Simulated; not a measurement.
Results of a calculation; reference values are marked as such.
Tb V, configuration [Kr] 4d10 4f7.5 5s1.5 5p6 (fractional occupations, a model configuration).

Code: a radial shooting solver on a logarithmic mesh with Libxc functionals. Model: scalar-relativistic Kohn-Sham, BLYP, spin-polarised, spherical densities, finite nucleus; open shells are filled with parallel spins first (spin-orbit coupling, left out, can overturn this in heavy ions); Fermi nuclear charge, rms radius 5.06 fm.

Energy parts (eV):
| part | energy |
|---|---|
| total | -318516.81 |
| kinetic | 342786.45 |
| electron-nucleus | -775291.98 |
| Hartree | 120936.71 |
| exchange-correlation | -6947.98 |

Orbitals (lengths in bohr, moments of r in powers of bohr; <r^-3> diverges for s and p1/2):
[
 {"orbital": "1s up", "occ.": "1", "eigenvalue (eV)": "-51908.18", "<r^-3>": "-", "<1/r>": "73.09"},
 {"orbital": "1s down", "occ.": "1", "eigenvalue (eV)": "-51908.12", "<r^-3>": "-", "<1/r>": "73.09"},
 {"orbital": "2s up", "occ.": "1", "eigenvalue (eV)": "-8647.581", "<r^-3>": "-", "<1/r>": "16.97"},
 {"orbital": "2s down", "occ.": "1", "eigenvalue (eV)": "-8647.485", "<r^-3>": "-", "<1/r>": "16.97"},
 {"orbital": "2p up", "occ.": "3", "eigenvalue (eV)": "-7690.840", "<r^-3>": "12100", "<1/r>": "15.81"},
 {"orbital": "2p down", "occ.": "3", "eigenvalue (eV)": "-7690.761", "<r^-3>": "12100", "<1/r>": "15.81"},
 {"orbital": "3s up", "occ.": "1", "eigenvalue (eV)": "-1959.377", "<r^-3>": "-", "<1/r>": "6.233"},
 {"orbital": "3s down", "occ.": "1", "eigenvalue (eV)": "-1956.671", "<r^-3>": "-", "<1/r>": "6.239"},
 {"orbital": "3p up", "occ.": "3", "eigenvalue (eV)": "-1664.279", "<r^-3>": "2554", "<1/r>": "5.851"},
 {"orbital": "3p down", "occ.": "3", "eigenvalue (eV)": "-1661.585", "<r^-3>": "2560", "<1/r>": "5.858"},
 {"orbital": "3d up", "occ.": "5", "eigenvalue (eV)": "-1279.134", "<r^-3>": "343.2", "<1/r>": "5.551"},
 {"orbital": "3d down", "occ.": "5", "eigenvalue (eV)": "-1277.056", "<r^-3>": "344.0", "<1/r>": "5.557"},
 {"orbital": "4s up", "occ.": "1", "eigenvalue (eV)": "-431.3422", "<r^-3>": "-", "<1/r>": "2.633"},
 {"orbital": "4s down", "occ.": "1", "eigenvalue (eV)": "-425.1908", "<r^-3>": "-", "<1/r>": "2.632"},
 {"orbital": "4p up", "occ.": "3", "eigenvalue (eV)": "-333.9408", "<r^-3>": "574.8", "<1/r>": "2.419"},
 {"orbital": "4p down", "occ.": "3", "eigenvalue (eV)": "-327.8691", "<r^-3>": "573.4", "<1/r>": "2.417"},
 {"orbital": "4d up", "occ.": "5", "eigenvalue (eV)": "-200.1518", "<r^-3>": "64.92", "<1/r>": "2.137"},
 {"orbital": "4d down", "occ.": "5", "eigenvalue (eV)": "-194.1826", "<r^-3>": "64.62", "<1/r>": "2.133"},
 {"orbital": "4f up", "occ.": "7", "eigenvalue (eV)": "-54.3337", "<r^-3>": "9.387", "<1/r>": "1.626"},
 {"orbital": "4f down", "occ.": "0.5", "eigenvalue (eV)": "-48.8568", "<r^-3>": "9.094", "<1/r>": "1.596"},
 {"orbital": "5s up", "occ.": "1", "eigenvalue (eV)": "-93.6814", "<r^-3>": "-", "<1/r>": "1.050"},
 {"orbital": "5s down", "occ.": "0.5", "eigenvalue (eV)": "-90.3922", "<r^-3>": "-", "<1/r>": "1.031"},
 {"orbital": "5p up", "occ.": "3", "eigenvalue (eV)": "-68.6821", "<r^-3>": "89.34", "<1/r>": "0.9059"},
 {"orbital": "5p down", "occ.": "3", "eigenvalue (eV)": "-66.1458", "<r^-3>": "84.03", "<1/r>": "0.8851"}
]

The highest occupied level is 4f down at -48.857 eV. Spin moment in Bohr magnetons: 7. The density falls to 0.001 e/bohr^3 at r = 3.09 bohr. Summed over all electrons, <r^2> = 31.49 bohr^2, which gives a Langevin (diamagnetic) susceptibility term of -24.9 x 10^-6 cm^3/mol. The electron density at the nucleus is 7.205e+05 e/bohr^3 (large components only).

The run behind this took 0.24 s on one thread (processor not recorded).
